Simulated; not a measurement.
The curium ion Cm9+ is in [Rn] 5f1. Calculated with a radial shooting solver on a logarithmic mesh with Libxc functionals: scalar-relativistic Kohn-Sham, LDA (Slater exchange, Perdew-Wang correlation), spin-polarised, spherical densities, finite nucleus; Fermi nuclear charge, rms radius of each element as measured or else 0.836 A^(1/3) + 0.57 fm. Open shells are filled with parallel spins first. One electron is removed from 5f, 6s, 5d, 6p in turn, with full relaxation. Which removal costs least, and what does each cost?

Answer. 6p 150.32 eV; 5f 151.07 eV; 6s 189.91 eV; 5d 275.14 eV. The 6p electron leaves first.

Time and hardware: 5 timed runs behind this took 0.37 to 0.43 s of wall time each (median 0.39 s), on one thread (processor not recorded).
